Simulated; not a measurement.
Two structures of CH12N2Si, singlet, reached by relaxing down either side of one saddle point (PBE0-D4/def2-TZVP). Energies are electronic, without zero-point energy. Computed with an electronic-structure code (basis: def2-TZVPP and def2-QZVPP); correlated methods freeze the cores. Extrapolation: Hartree–Fock as exp(−7.88 √X), correlation as X^−2.97. First:

Si1  (0.161, -0.085, -1.897)
H2  (-0.352, -1.250, -1.123)
H3  (-0.982, 0.713, -2.406)
H4  (0.867, -0.656, -3.083)
C5  (1.372, 0.933, -0.901)
H6  (-1.276, 0.145, 1.315)
N7  (-1.686, 0.799, 0.650)
H8  (0.303, -1.698, 1.095)
N9  (0.167, -1.338, 2.033)
H10  (0.859, 1.361, -0.039)
H11  (1.781, 1.744, -1.508)
H12  (2.208, 0.319, -0.558)
H13  (-1.930, 1.643, 1.154)
H14  (-2.553, 0.395, 0.317)
H15  (1.034, -0.893, 2.308)
H16  (0.028, -2.132, 2.645)
(Å)

Second:

| atom | x (Å) | y (Å) | z (Å) |
| --- | --- | --- | --- |
| Si1 | -0.3540 | 1.1048 | -1.3899 |
| H2 | -0.2638 | -2.8670 | -0.4086 |
| H3 | -0.6635 | 2.5599 | -1.4512 |
| H4 | -0.4666 | 0.5649 | -2.7798 |
| C5 | 1.3825 | 0.8006 | -0.7852 |
| H6 | -0.3480 | -0.0833 | 1.7254 |
| N7 | -1.4877 | 0.4244 | -0.2718 |
| H8 | -0.1126 | -2.5231 | 0.2424 |
| N9 | 0.1587 | -0.8449 | 2.1679 |
| H10 | 1.5604 | 1.3096 | 0.1648 |
| H11 | 2.1127 | 1.1643 | -1.5124 |
| H12 | 1.5560 | -0.2687 | -0.6381 |
| H13 | -2.4355 | 0.7684 | -0.3030 |
| H14 | -1.4909 | -0.5802 | -0.1623 |
| H15 | 1.1078 | -0.5283 | 2.3232 |
| H16 | -0.2552 | -1.0013 | 3.0786 |

Question: Which bonds change from the first to the second?

Answer: CH₆Si ([CH3][SiH3]) + NH₃ + NH₃ → CH₇NSi ([CH3][SiH2][NH2]) + NH₃ + H₂; bonds formed: Si1–N7, H2–H8, H6–N9; bonds broken: Si1–H2, H6–N7, H8–N9.

Question: Give the saddle point's structure and its height above each. (To be estimated.)

Answer: Computed: 1.801 eV above the first and 1.999 eV above the second (CCSD(T) at an estimated basis limit (MP2 extrapolated from triple and quadruple zeta, plus CCSD(T) − MP2 in triple zeta)).
Si1  (-0.278, 0.279, -1.196)
H2  (-0.082, -1.352, -0.610)
H3  (-0.611, 1.738, -1.584)
H4  (-0.544, -0.333, -2.535)
C5  (1.521, 0.653, -0.716)
H6  (-0.723, -0.178, 1.316)
N7  (-1.547, 0.335, 0.143)
H8  (0.200, -1.334, 0.713)
N9  (0.062, -0.899, 1.717)
H10  (1.539, 1.260, 0.197)
H11  (1.971, 1.275, -1.494)
H12  (2.141, -0.234, -0.566)
H13  (-2.043, 1.220, 0.141)
H14  (-2.228, -0.410, 0.030)
H15  (0.905, -0.448, 2.054)
H16  (-0.283, -1.573, 2.389)
(Å)

No T1 diagnostic of these runs exceeds 0.011.

Labels in which every atom is bracketed show which atoms are joined, not bond orders.

For scale, one of the runs: CCSD(T)/def2-TZVPP, 303 basis functions, launched by `dft run in.yaml --threads 8 --pin off --events-out ev --progress --plain --max-ram 19148MiB`. The run took 2.6 min on 8 CPU threads of an Arm Neoverse V1 (shared host), with 11 GiB of host memory at its peak.
